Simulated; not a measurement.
Input (RPA@PBE/cc-pV(T+d)Z):
A basis named .json is the Basis Set Exchange file of that set.

Input:
```yaml
crystal:
  periodic: [false, false, false]
  atoms:
    - {symbol: B, position_ang: [0.95831041, -0.14168356, 0.02118926]}
    - {symbol: O, position_ang: [1.42895727, -0.36712114, -1.10614543]}
    - {symbol: Cl, position_ang: [-0.95430648, 0.21443452, 0.51430689]}
basis:
  gaussian:
    orbitals: cc-pV_T+d_Z.json
hamiltonian:
  xc: pbe
total_charge: -1
magnetization: {spin_polarized: true, initial_magnetization: 1}
correlation: {method: rpa, electrons: outside_noble_gas}
```

End of the output:

```
integrals: 0.06 GiB planned
606 factors; integrals over basis functions are off by at most 1.2e-3 eV
mean field: 0.25 GiB planned
mean field evaluation 1: about -15239.9068 eV, gradient 1.7e1 eV
mean field evaluation 2: about -15239.9052 eV, gradient 1.7e1 eV
mean field evaluation 4: about -15240.7567 eV, gradient 1.1e1 eV
mean field evaluation 8: about -15241.2875 eV, gradient 1.8e-1 eV
mean field evaluation 16: about -15241.2877 eV, gradient 1.3e-4 eV
mean field -15241.28767163 eV, -560.1069910166 hartree, gradient 8.6e-6 eV, S^2 0.753637; 0 other end points of the search recorded, 0 dependent functions left out
7 core orbitals not correlated
reference -15214.87588365 eV, -559.1363757108 hartree; 9, 8 occupied and 83, 84 virtual orbitals, 606 factors
Total energy: -15237.05407528 eV, -559.9514092204 hartree
```
